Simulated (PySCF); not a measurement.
**A survey of 19F NMR shifts**

Theory: GIAO PBE0/pcSseg-1 shieldings, geometry from GFN2-xTB, in PySCF 2.14 (non-relativistic Hamiltonian, in vacuum, a single conformation, fast rotation and ring inversion assumed for equivalent nuclei).

Shieldings were converted by a linear fit to measured shifts: 19F: δ = 146.13 − 0.903σ +14.6 on sp3 carbon (rms 6.0 ppm, 223 shifts, 7.0 ppm with the 5 outliers that the fit left out vs CFCl3, solution or neat liquid). A few per cent of atoms miss by over 2 rms, more outside the fitted compound classes.

**Question.** Give the 19F shifts of `F/C=C\CC1(CF)CC1`, `FC(F)(F)c1cpccn1`.

**Answer.** 
```csv
compound,environment,δ (ppm)
[F:1]/[CH:2]=[CH:3]\[CH2:4][C:5]1([CH2:6][F:7])[CH2:8][CH2:9]1,F1: vinylic fluorine,-123.0
[F:1]/[CH:2]=[CH:3]\[CH2:4][C:5]1([CH2:6][F:7])[CH2:8][CH2:9]1,F7: fluorine on an sp3 carbon,-235.2
FC(F)(F)c1cpccn1,fluorine of a CF3 group (×3),-65.7
```

**Question.** Order these by 19F shift, lowest first.
A. C=CCC/C=C/C(F)F
B. FC(F)(F)CC([SiH3])[SiH3]
C. FCF

**Answer.** C (-135.7 ppm, fluorine of a CF2 group), A (-121.3 ppm, fluorine of a CF2 group), B (-66.4 ppm, fluorine of a CF3 group).

Timing: 5 timed runs behind this (PBE0/pcSseg-1 NMR shielding; inputs of 5 to 19 atoms) needed 1.3 to 64 s of wall time each (median 51 s), on one thread of Arm Neoverse N1 or Arm Neoverse V1 (where recorded). Some hosts were shared, so the times are rough.
